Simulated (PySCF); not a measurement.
A series of related molecules.

All values: PBE0/pcSseg-1 (PySCF) at GFN2-xTB geometries, gas phase, one conformer each.

(1) Rank by dipole moment, highest first.
A. `[F:1][C@@H:2]1[CH2:3][CH2:4][C@@:5]([F:6])([CH:7]2[CH2:8][CH2:9]2)[CH2:10]1` with C4–C5–C7–C8 -87°, F1–C2–C3–C4 -90°, C2–C3–C4–C5 -38°, C3–C4–C5–F6 149°, C5–C7–C8–C9 -110°
B. `[F:1][CH:2]([F:3])[C@@:4]1([F:5])[CH2:6][CH2:7][C@H:8]([F:9])[CH2:10]1` with F1–C2–C4–F5 -165°, C2–C4–C6–C7 100°, C4–C6–C7–C8 37°, C6–C7–C8–F9 82°, C7–C8–C10–C4 21°
C. `[F:1][C@@H:2]1[CH2:3][CH2:4][C:5]([F:6])([F:7])[CH2:8]1` with F1–C2–C3–C4 -84°, C2–C3–C4–C5 -38°, C3–C4–C5–F6 -92°, C4–C5–C8–C2 -8°
D. `[CH3:1][CH2:2][O:3][C@@:4]1([F:5])[CH2:6][CH2:7][C@@H:8]([F:9])[CH2:10]1` with C1–C2–O3–C4 -179°, C2–O3–C4–F5 58°, O3–C4–C6–C7 159°, C4–C6–C7–C8 -38°, C6–C7–C8–F9 -88°, C7–C8–C10–C4 -10°

(2) Rank by HOMO energy, highest first.
A. `CC(C)[C@@]1(F)CC[C@H](F)C1`
B. `F[C@@H]1CC[C@@](F)(C2CC2)C1`
C. `F[C@@H]1CCC(F)(F)C1`
D. `CCO[C@@]1(F)CC[C@@H](F)C1`

## Answers

(1) A (2.70 D), C (2.05 D), B (1.73 D), D (1.09 D).

(2) D (-8.00 eV), B (-8.13 eV), A (-8.68 eV), C (-9.16 eV).

All values together:

```
                     SMILES   formula  μ (D)  HOMO (eV)  LUMO (eV)  lowest IAO charge (e)  highest IAO charge (e)  lowest Hirshfeld charge (e)  highest Hirshfeld charge (e)
        F[C@@H]1CCC(F)(F)C1    C5H7F3   2.05      -9.16       1.21             -0.334 (F)              +0.571 (C)                   -0.119 (F)                    +0.189 (C)
   C#C[C@@]1(F)CC[C@H](F)C1    C7H8F2   2.61      -8.20       0.19             -0.335 (F)              +0.301 (C)                   -0.122 (F)                    +0.118 (C)
F[C@@H]1CC[C@@](F)(C2CC2)C1   C8H12F2   2.70      -8.13       1.06             -0.336 (F)              +0.315 (C)                   -0.123 (F)                    +0.112 (C)
 CC(C)[C@@]1(F)CC[C@H](F)C1   C8H14F2   2.74      -8.68       1.01             -0.421 (C)              +0.308 (C)                 -0.123 (C/F)                    +0.112 (C)
 FC(F)[C@@]1(F)CC[C@H](F)C1    C6H8F4   1.73      -9.15       1.33             -0.335 (F)              +0.430 (C)                   -0.119 (F)                    +0.140 (C)
  CCO[C@@]1(F)CC[C@@H](F)C1  C7H12F2O   1.09      -8.00       1.44             -0.422 (C)              +0.476 (C)                   -0.131 (O)                    +0.170 (C)
```

Conformers: `[F:1][C@@H:2]1[CH2:3][CH2:4][C:5]([F:6])([F:7])[CH2:8]1` with F1–C2–C3–C4 -84°, C2–C3–C4–C5 -38°, C3–C4–C5–F6 -92°, C4–C5–C8–C2 -8°; `[CH:1]#[C:2][C@@:3]1([F:4])[CH2:5][CH2:6][C@H:7]([F:8])[CH2:9]1` with C2–C3–C5–C6 85°, C3–C5–C6–C7 39°, C5–C6–C7–F8 90°, C6–C7–C9–C3 6°; `[F:1][C@@H:2]1[CH2:3][CH2:4][C@@:5]([F:6])([CH:7]2[CH2:8][CH2:9]2)[CH2:10]1` with C4–C5–C7–C8 -87°, F1–C2–C3–C4 -90°, C2–C3–C4–C5 -38°, C3–C4–C5–F6 149°, C5–C7–C8–C9 -110°; `[CH3:1][CH:2]([CH3:3])[C@@:4]1([F:5])[CH2:6][CH2:7][C@H:8]([F:9])[CH2:10]1` with C1–C2–C4–F5 58°, C2–C4–C6–C7 158°, C4–C6–C7–C8 -41°, C6–C7–C8–F9 154°, C7–C8–C10–C4 -14°; `[F:1][CH:2]([F:3])[C@@:4]1([F:5])[CH2:6][CH2:7][C@H:8]([F:9])[CH2:10]1` with F1–C2–C4–F5 -165°, C2–C4–C6–C7 100°, C4–C6–C7–C8 37°, C6–C7–C8–F9 82°, C7–C8–C10–C4 21°; `[CH3:1][CH2:2][O:3][C@@:4]1([F:5])[CH2:6][CH2:7][C@@H:8]([F:9])[CH2:10]1` with C1–C2–O3–C4 -179°, C2–O3–C4–F5 58°, O3–C4–C6–C7 159°, C4–C6–C7–C8 -38°, C6–C7–C8–F9 -88°, C7–C8–C10–C4 -10°.

Run times: 6 timed runs behind this (PBE0/pcSseg-1 NMR shielding; inputs of 15 to 24 atoms) took 35 s to 1.8 min of wall time each (median 51 s), on one thread of various Arm Neoverse and Intel Xeon processors. The hosts were shared with other jobs.
